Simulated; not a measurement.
Start from `O=Cc1ccco1` and change one atom or group to get `Brc1ccco1`.

PBE0-D4/def2-TZVP geometries, multiplicity 1. Each molecule was computed in one conformer, which needn't be the lowest.

Scalar relativity is left out up to krypton. Spin–orbit coupling is left out; it splits and shifts lone-pair levels of the heavy atoms by tenths of an eV.

```tsv
property	`O=Cc1ccco1`
LUMO energy (ωB97M-V/def2-TZVPP) / eV	0.29
LUMO energy (PBE0/def2-TZVPP) / eV	-1.83
ideal-gas entropy at 298 K and 1 bar (rigid rotor, harmonic PBE0-D4/def2-TZVP) / J/(mol·K)	316
HOMO–LUMO gap (B3LYP/def2-TZVPP) / eV	5.03
zero-point energy (PBE0-D4/def2-TZVP) / kJ/mol	210.0
HOMO energy (PBE/def2-TZVPP) / eV	-5.92
```

Q: What does the change do to each property? (Estimate.)

A: The calculation gave: 
```json
{"property": "LUMO energy (ωB97M-V/def2-TZVPP) / eV", "`Brc1ccco1`": "2.07", "shift": "1.78"}
{"property": "LUMO energy (PBE0/def2-TZVPP) / eV", "`Brc1ccco1`": "-0.06", "shift": "1.77"}
{"property": "ideal-gas entropy at 298 K and 1 bar (rigid rotor, harmonic PBE0-D4/def2-TZVP) / J/(mol·K)", "`Brc1ccco1`": "314", "shift": "-2"}
{"property": "HOMO–LUMO gap (B3LYP/def2-TZVPP) / eV", "`Brc1ccco1`": "6.12", "shift": "1.09"}
{"property": "zero-point energy (PBE0-D4/def2-TZVP) / kJ/mol", "`Brc1ccco1`": "158.9", "shift": "-51.1"}
{"property": "HOMO energy (PBE/def2-TZVPP) / eV", "`Brc1ccco1`": "-5.58", "shift": "0.34"}
```

With PBE0 the HOMO rises by 0.65 eV and the LUMO rises by 1.77 eV, so the gap widens by about 1.12 eV. PBE moves the HOMO by 0.34 eV and ωB97M-V by 0.59 eV. The zero-point energy changes by -51.1 kJ/mol with -6 modes.

B3LYP here is the variant with VWN-RPA as its local correlation; programs differ in this.

Positive LUMOs are unbound, so they and the gaps depend on the basis.

Wall-clock times of runs on species here (9 to 11 atoms): PBE0-D4/def2-TZVPP single point (2 runs), 3.6 to 4 s each; B97M-V/def2-TZVPP single point (2 runs), 11 to 13 s each; wB97M-V/def2-TZVPP single point (2 runs), 13 to 16 s each; PBE0-D4/def2-TZVP relaxation (2 runs), 27 to 40 s each; PBE0-D4/def2-TZVP vibrational analysis (2 runs), 3 to 4.2 min each. They ran on 4 threads of Arm Neoverse V1 or Arm Neoverse V2. The hosts were shared, so the times are rough. The program was a development build.
